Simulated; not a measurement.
Cost and result for the atomization energy of CH6FGeNO, SMILES `N[CH2][GeH]([OH])[F]` (11 atoms, 10 bonds).

Z-matrix (Å, degrees):
```
C
Ge 1 1.946
N 1 1.455 2 109.9
H 1 1.093 2 105.1 3 -117.4
H 1 1.099 2 108.8 3 128.1
F 2 1.744 1 109.7 3 92.6
O 2 1.768 1 106.9 3 -152.8
H 2 1.539 1 116.9 3 -26.3
H 3 1.012 1 111.4 2 71.6
H 3 1.012 1 111.0 2 -169.1
H 7 0.960 2 113.5 1 -170.4
```

Charge 0, multiplicity 1. Correlated methods include outer-core shells of Ge, which these sets cover unevenly. Scalar relativity is left out up to krypton. The geometry is a stationary point of PBE0-D4/def2-TZVP. It is one conformer, not always the lowest. Program: an electronic-structure code. All runs use 4 threads of an Arm Neoverse V1 on a shared host. Times are those of one run each, without the atoms' runs, and a repeat can differ threefold. Electronic energies, without spin–orbit coupling; frozen cores. CCSD(T)/CBS adds CCSD(T) − MP2 in def2-TZVPP to the MP2 limit, and its time is that of the two runs behind it. T1 = 0.011. With those shells the extrapolation isn't a true limit. B3LYP takes the VWN-RPA correlation (the form of Gaussian; ORCA's B3LYP/G).

CCSD(T)/CBS is a level of theory with its own doubt, some kJ/mol a heavy atom from the limit and from the frozen cores, so smaller differences don't rank the functionals.

| level | functions | wall time |
| --- | --- | --- |
| PBE-D4/def2-TZVPP (with forces) | 256 | 2.7 s |
| PBE0-D4/def2-TZVPP | 256 | 3.4 s |
| r2SCAN-D4/def2-TZVPP (with forces) | 256 | 5.5 s |
| B3LYP-D4/def2-TZVPP (with forces) | 256 | 5.5 s |
| B2PLYP/def2-TZVPP | 256 | 6 s |
| ωB97X-V/def2-TZVPP | 256 | 8.5 s |
| ωB97M-V/def2-TZVPP (with forces) | 256 | 13 s |
| MP2/def2-QZVPP | 497 | 29 s |
| CCSD(T)/def2-TZVPP | 256 | 5.4 min |
| CCSD(T)/CBS(def2) | – | 5.8 min |

Task: What atomization energy does each give, and how far from CCSD(T)/CBS? (Estimate.)

Result: Computed: 
```
                             level  atomization (kJ/mol)  difference from CCSD(T)/CBS  per bond
   PBE-D4/def2-TZVPP (with forces)                3958.5                         53.6       5.4
                PBE0-D4/def2-TZVPP                3862.6                        -42.3      -4.2
r2SCAN-D4/def2-TZVPP (with forces)                3880.2                        -24.7      -2.5
 B3LYP-D4/def2-TZVPP (with forces)                3873.0                        -31.9      -3.2
                 B2PLYP/def2-TZVPP                3844.0                        -60.9      -6.1
                ωB97X-V/def2-TZVPP                3904.9                          0.0       0.0
  ωB97M-V/def2-TZVPP (with forces)                3887.6                        -17.3      -1.7
                    MP2/def2-QZVPP                3934.1                         29.2       2.9
                CCSD(T)/def2-TZVPP                3796.9                       -108.0     -10.8
                 CCSD(T)/CBS(def2)                3904.9                          0.0       0.0
```

From PBE to PBE0 (25 % exact exchange), in def2-TZVPP and without D4, the atomization energy moves by −92.9 kJ/mol: exact exchange takes away binding that semilocal exchange gives to molecules. In def2-TZVPP, CCSD(T) changes the Hartree–Fock value by +1118.1 kJ/mol (the triples alone add +62.7 kJ/mol) and MP2 changes it by +1191.0 kJ/mol; breaking electron pairs costs correlation energy, which Hartree–Fock lacks. The D4 term adds +31.0 kJ/mol with B3LYP and +16.2 kJ/mol with PBE0; it sums over pairs of atoms, weighted by their polarisabilities, and B3LYP, whose exchange is more repulsive, gets the larger term.

For some Ge, Se and Sn compounds the MP2-based and the directly extrapolated limit differ by 10 to 25 kJ/mol.
